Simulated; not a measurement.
C3H6GeO can be A, `C#C[CH](O)[GeH3]`, or B, `CC#[C][GeH2][OH]`.

Gas-phase electronic energies from the program, PBE0-D4/def2-TZVP geometries. CBS: MP2 limit from def2 TZ/QZ plus the TZ coupled-cluster correction, frozen cores. DFT in def2-TZVPP. B3LYP here is the variant with VWN-RPA as its local correlation; programs differ in this. For Ge outer-core shells are correlated without core-valence functions, which leaves a few kJ/mol of doubt a bond. Scalar relativity is left out up to krypton. One conformer a species, not always the lowest.

Task: Which is lower in electronic energy at CCSD(T)/CBS, and by how much? (Estimate.)

Result: the program gave: B, by 40.0 kcal/mol.

Task: Give E(B) − E(A) in kcal/mol with PBE-D4, CCSD/def2-TZVPP, PBE0-D4, MP2/def2-TZVPP, B2PLYP, CCSD(T)/def2-TZVPP, B3LYP-D4. (An estimate is asked.)

Result: the program gave: PBE-D4 -36.4, CCSD/def2-TZVPP -41.3, PBE0-D4 -38.3, MP2/def2-TZVPP -42.8, B2PLYP -41.2, CCSD(T)/def2-TZVPP -40.8, B3LYP-D4 -38.6. None reverses the order clearly.

Largest T1 diagnostic: 0.012.

In def2-TZVPP, CCSD(T) changes the Hartree–Fock value by +3.9 kcal/mol (the triples alone add +0.5 kcal/mol) and MP2 changes it by +1.8 kcal/mol. The D4 term adds +1.1 kcal/mol with B3LYP and +0.6 kcal/mol with PBE0; it sums over pairs of atoms, weighted by their polarisabilities, and B3LYP, whose exchange is more repulsive, gets the larger term.

Wall-clock times of runs on species here (11 atoms): PBE-D4/def2-TZVPP single point (2 runs), 2.1 to 2.7 s each; PBE0-D4/def2-TZVPP single point (2 runs), 2.7 to 3.4 s each; PBE0-D4/def2-TZVP relaxation (2 runs), 30 to 44 s each; CCSD(T)/def2-TZVPP single point (2 runs), 3.5 to 4.1 min each. They ran on 4 threads of Arm Neoverse V1 or Arm Neoverse V2. The hosts were shared, and the program was a development build.
